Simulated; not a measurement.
Two isomers of C3H8SSi: A = `C=C(C)S[SiH3]`, B = `CC1C[SiH2]S1`.

Computed with an electronic-structure code on PBE0-D4/def2-TZVP structures; ΔE is electronic, products minus reactants. CCSD(T)/CBS is the MP2 limit (def2-TZVPP, def2-QZVPP) plus CCSD(T) − MP2 in def2-TZVPP, frozen cores. Functionals use def2-TZVPP. B3LYP here is the variant with VWN-RPA as its local correlation; programs differ in this. One conformer a species, not always the lowest.

Problem. Which is lower in electronic energy at CCSD(T)/CBS, and by how much? (An estimate is asked.)

Solution. Computed: B, by 56.9 kJ/mol.

Problem. Give E(B) − E(A) in kJ/mol with PBE0-D4, CCSD/def2-TZVPP, CCSD(T)/def2-TZVPP, B3LYP-D4, PBE-D4, B2PLYP, B3LYP. (Best estimate.)

Solution. Computed: PBE0-D4 -67.3, CCSD/def2-TZVPP -55.8, CCSD(T)/def2-TZVPP -55.3, B3LYP-D4 -42.9, PBE-D4 -58.4, B2PLYP -49.2, B3LYP -42.2. None reverses the order clearly.

Largest T1 diagnostic: 0.011.

In def2-TZVPP, CCSD(T) changes the Hartree–Fock value by −17.1 kJ/mol (the triples alone add +0.5 kJ/mol) and MP2 changes it by −25.2 kJ/mol. From PBE to PBE0 (25 % exact exchange), in def2-TZVPP and without D4, E(B) − E(A) moves by −9.1 kJ/mol.

Wall-clock times of runs on species here (13 atoms): PBE-D4/def2-TZVPP single point (2 runs), 2.8 to 3.4 s each; CCSD(T)/def2-TZVPP single point (2 runs), 3.2 to 4.2 min each. They ran on 4 threads of Arm Neoverse V1 or Arm Neoverse V2. The hosts were shared with other jobs. The program was a development build.
